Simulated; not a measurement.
Values are calculated unless marked as measured or tabulated.
Md LV, 47 electrons, occupied as [Kr] 4d10 4f1. Level of theory: Dirac Kohn-Sham, LB94 model potential, spin-unpolarised, spherical densities, finite nucleus; open shells fill j = l - 1/2 first; Fermi nuclear charge, rms radius 5.89 fm (estimated from 0.836 A^(1/3) + 0.57 fm) (a radial shooting solver on a logarithmic mesh with Libxc functionals).

Unscreened Slater integrals over Kohn-Sham orbitals (eV). Large and small components are both included. Empty in this configuration: 4f7/2.

F0(4f5/2,4f5/2): 96.402
F2(4f5/2,4f5/2): 51.811
F4(4f5/2,4f5/2): 34.016
F0(4f5/2,4d5/2): 89.801
F2(4f5/2,4d5/2): 44.033
F4(4f5/2,4d5/2): 28.349
G1(4f5/2,4d5/2): 42.218
G3(4f5/2,4d5/2): 29.788
G5(4f5/2,4d5/2): 22.084
F0(4f5/2,4d3/2): 91.358
F2(4f5/2,4d3/2): 45.151
G1(4f5/2,4d3/2): 45.127
G3(4f5/2,4d3/2): 31.503
F0(4f5/2,4p3/2): 88.972
F2(4f5/2,4p3/2): 43.805
G2(4f5/2,4p3/2): 32.176
G4(4f5/2,4p3/2): 24.107
F0(4f5/2,4f7/2): 95.700
F2(4f5/2,4f7/2): 51.545
F4(4f5/2,4f7/2): 33.868
G2(4f5/2,4f7/2): 50.766
G4(4f5/2,4f7/2): 33.378
G6(4f5/2,4f7/2): 24.505
F0(4d5/2,4d5/2): 86.081
F2(4d5/2,4d5/2): 43.625
F4(4d5/2,4d5/2): 29.694
F0(4d5/2,4d3/2): 87.376
F2(4d5/2,4d3/2): 44.091
G2(4d5/2,4d3/2): 43.594
G4(4d5/2,4d3/2): 29.692
F0(4d5/2,4p3/2): 85.326
F2(4d5/2,4p3/2): 43.331
G1(4d5/2,4p3/2): 53.210
G3(4d5/2,4p3/2): 34.234
F0(4d5/2,4f7/2): 89.248
F2(4d5/2,4f7/2): 44.100
F4(4d5/2,4f7/2): 28.507
G1(4d5/2,4f7/2): 42.924
G3(4d5/2,4f7/2): 30.274
G5(4d5/2,4f7/2): 22.443
F0(4d3/2,4d3/2): 88.762
F2(4d3/2,4d3/2): 44.715
F0(4d3/2,4p3/2): 86.564
F2(4d3/2,4p3/2): 43.647
G1(4d3/2,4p3/2): 52.431
G3(4d3/2,4p3/2): 33.896
F0(4d3/2,4f7/2): 90.771
F2(4d3/2,4f7/2): 45.181
G3(4d3/2,4f7/2): 31.487
G5(4d3/2,4f7/2): 23.232
F0(4p3/2,4p3/2): 84.878
F2(4p3/2,4p3/2): 43.807
F0(4p3/2,4f7/2): 88.449
F2(4p3/2,4f7/2): 43.909
G2(4p3/2,4f7/2): 32.692
G4(4p3/2,4f7/2): 24.467
F0(4f7/2,4f7/2): 95.020
F2(4f7/2,4f7/2): 51.308
F4(4f7/2,4f7/2): 33.744
F6(4f7/2,4f7/2): 24.777

Run time: the run behind this took 0.12 s (wall time) on one thread (processor not recorded).
